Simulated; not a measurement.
Input (PBE0/STO-3G):

Input:
```yaml
crystal:
  periodic: [false, false, false]
  atoms:
    - {symbol: C, position_ang: [-1.15883105, -0.01847565, -0.06229433]}
    - {symbol: N, position_ang: [0.23205449, -0.01180046, -0.00486002]}
    - {symbol: C, position_ang: [1.40595747, -0.07138145, -0.02931754]}
    - {symbol: H, position_ang: [-1.57509069, -0.35903733, 0.89087131]}
    - {symbol: H, position_ang: [-1.53204927, 0.98078321, -0.30717996]}
basis:
  gaussian:
    orbitals: STO-3G
hamiltonian:
  xc: {name: PBE0}
total_charge: -1
```

Output:

```
Functional definition: PBE0
integrals: 0.01 GiB planned
232 factors; integrals over basis functions are off by at most 2.8e-5 eV
mean field: 0.06 GiB planned
mean field evaluation 1: about -3536.5826 eV, gradient 3.9e1 eV
mean field evaluation 2: about -3530.2120 eV, gradient 5.9e1 eV
mean field evaluation 4: about -3540.1856 eV, gradient 2.3e0 eV
mean field evaluation 8: about -3540.1587 eV, gradient 3.5e-2 eV
mean field -3540.15873456 eV, -130.0984338892 hartree, gradient 6.6e-5 eV, S^2 0.000000; 0 other end points of the search recorded, 0 dependent functions left out
reference -3540.15874397 eV, -130.0984342353 hartree; 11, 11 occupied and 6, 6 virtual orbitals, 232 factors
Total energy: -3540.15874397 eV, -130.0984342353 hartree
```

It need not be the lowest isomer of its formula. Whether it binds its extra electron was not tested at this geometry.
